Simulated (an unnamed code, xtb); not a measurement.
One start, two levels: C2H7Si (intended: SMILES C[SiH]C), all coordinates scaled by 1.25.

```xyz
10

C     -0.0778    -1.2413     1.5458
Si     1.1269     0.0368    -0.0629
C     -0.3174     1.4706    -1.2862
H     -1.2005    -1.7754     0.9901
H      0.6772    -2.2666     2.0145
H     -0.4592    -0.4893     2.6106
H      2.1128    -1.0288    -1.1804
H     -1.0395     0.7653    -2.2016
H      0.3763     2.4243    -1.9619
H     -1.1988     2.1043    -0.4678
```
Charge 0, spin multiplicity 2.

With GFN2-xTB (xtb) the first stationary point (minimum) lies 7.05 eV below the start; the intended bonds are there; point group Cs.

Problem. What does B3LYP (VWN5)/def2-TZVP, unrestricted in the unnamed code give from the same start?

Solution. The same connectivity: the first stationary point (minimum) lies 7.25 eV below the start; the intended bonds are there; point group Cs.
Bonds (Å): C1–Si2 1.887, C1–H4 1.095, C1–H5 1.092, C1–H6 1.092, Si2–C3 1.887, Si2–H7 1.493, C3–H8 1.095, C3–H9 1.092, C3–H10 1.092; angles (°): Si2–C1–H4 110.7, Si2–C1–H5 111.0, Si2–C1–H6 111.2, H4–C1–H5 107.9, H4–C1–H6 107.9, H5–C1–H6 108.0, C1–Si2–C3 112.1, C1–Si2–H7 109.9, C3–Si2–H7 109.9, Si2–C3–H8 110.7, Si2–C3–H9 111.0, Si2–C3–H10 111.2, H8–C3–H9 107.9, H8–C3–H10 107.9 (the first ones only). GFN2-xTB: This xTB method has no spin polarisation; the multiplicity only sets the occupations.
B3LYP (VWN5): <S²> = 0.75. Bonds are judged by distance (1.2 times the sum of covalent radii, 1.32 for bridging hydrogen, 1.5 where pieces are held stiffly; atoms across a flat four-ring of two O, N, S or halogen bridges, and doubly bridged s-block atoms, are not joined).
